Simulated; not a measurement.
Cf4+, 94 electrons, occupied as [Rn] 5f8.

Method: scalar-relativistic Kohn-Sham, BLYP, spin-polarised, spherical densities, finite nucleus; open shells are filled with parallel spins first (spin-orbit coupling, left out, can overturn this in heavy ions); Fermi nuclear charge, rms radius 5.84 fm (estimated from 0.836 A^(1/3) + 0.57 fm); computed with a radial shooting solver on a logarithmic mesh with Libxc functionals.

Energy parts (eV):
total: -895564.38
kinetic: 1082594.95
electron-nucleus: -2289700.34
Hartree: 325955.61
exchange-correlation: -14414.61

Orbitals (lengths in bohr, moments of r in powers of bohr; <r^-3> diverges for s and p1/2; r(max) is where P^2 peaks; r(90%) holds 90 % of the orbital's charge):
\begin{tabular}{lrrrrrr}
orbital & occ. & eigenvalue (eV) & r(90%) & <r^-3> & r(max) & <r^4> \\ \hline
1s up & 1 & -135543.5 & 0.0231 & - & 0.007212 & 1.389e-07 \\
1s down & 1 & -135543.5 & 0.0231 & - & 0.007212 & 1.389e-07 \\
2s up & 1 & -26017.12 & 0.0815 & - & 0.04370 & 0.00001840 \\
2s down & 1 & -26017.09 & 0.0815 & - & 0.04370 & 0.00001840 \\
2p up & 3 & -21117.55 & 0.0809 & 62460 & 0.03806 & 0.00001794 \\
2p down & 3 & -21117.53 & 0.0809 & 62460 & 0.03806 & 0.00001794 \\
3s up & 1 & -6735.548 & 0.198 & - & 0.1242 & 0.0006471 \\
3s down & 1 & -6734.692 & 0.198 & - & 0.1242 & 0.0006470 \\
3p up & 3 & -5395.060 & 0.210 & 15530 & 0.1286 & 0.0008121 \\
3p down & 3 & -5394.155 & 0.210 & 15540 & 0.1286 & 0.0008120 \\
3d up & 5 & -4340.941 & 0.198 & 1623 & 0.1055 & 0.0006330 \\
3d down & 5 & -4340.226 & 0.198 & 1623 & 0.1055 & 0.0006328 \\
4s up & 1 & -1812.076 & 0.413 & - & 0.2757 & 0.01265 \\
4s down & 1 & -1811.527 & 0.413 & - & 0.2757 & 0.01266 \\
4p up & 3 & -1375.162 & 0.453 & 4225 & 0.2978 & 0.01817 \\
4p down & 3 & -1374.706 & 0.453 & 4223 & 0.2978 & 0.01816 \\
4d up & 5 & -973.9584 & 0.479 & 407.3 & 0.3003 & 0.02242 \\
4d down & 5 & -973.4483 & 0.479 & 407.2 & 0.3003 & 0.02238 \\
4f up & 7 & -563.1991 & 0.485 & 93.41 & 0.2575 & 0.02338 \\
4f down & 7 & -562.3829 & 0.485 & 93.40 & 0.2577 & 0.02329 \\
5s up & 1 & -450.0165 & 0.830 & - & 0.5637 & 0.2103 \\
5s down & 1 & -447.3914 & 0.828 & - & 0.5629 & 0.2085 \\
5p up & 3 & -310.9093 & 0.946 & 1072 & 0.6297 & 0.3526 \\
5p down & 3 & -307.5678 & 0.944 & 1081 & 0.6285 & 0.3497 \\
5d up & 5 & -174.8941 & 1.12 & 86.74 & 0.7034 & 0.6749 \\
5d down & 5 & -171.0352 & 1.12 & 87.49 & 0.7014 & 0.6735 \\
5f up & 7 & -50.2295 & 1.67 & 11.04 & 0.8572 & 3.494 \\
5f down & 1 & -46.5132 & 1.72 & 10.82 & 0.8567 & 3.939 \\
6s up & 1 & -101.0569 & 1.79 & - & 1.172 & 4.513 \\
6s down & 1 & -97.8262 & 1.81 & - & 1.177 & 4.699 \\
6p up & 3 & -66.2556 & 2.21 & 188.3 & 1.398 & 10.32 \\
6p down & 3 & -63.9534 & 2.24 & 179.3 & 1.411 & 11.01 \\
\end{tabular}

The highest occupied level is 5f down at -46.513 eV. Spin moment in Bohr magnetons: 6. The spin density at the nucleus is -21.73 e/bohr^3 (1s 0.06, 2s -3.84, 3s -27.28, 4s 25.80, 5s -95.29, 6s 78.83). Summed over all electrons, <r^2> = 45.45 bohr^2, which gives a Langevin (diamagnetic) susceptibility term of -36 x 10^-6 cm^3/mol. The density falls to 0.001 e/bohr^3 at r = 3.23 bohr. For comparison, the ionisation energy in NIST's Atomic Spectra Database is 52 eV (theoretical). In exact Kohn-Sham theory the highest level is minus the ionisation energy, but local and semilocal functionals leave it too shallow, through self-interaction and a potential that decays too fast; potentials with the right tail come closer. The electron density at the nucleus is 1.15e+07 e/bohr^3 (large components only).

Timing: the calculation behind this needed 0.37 s on one thread (processor not recorded).
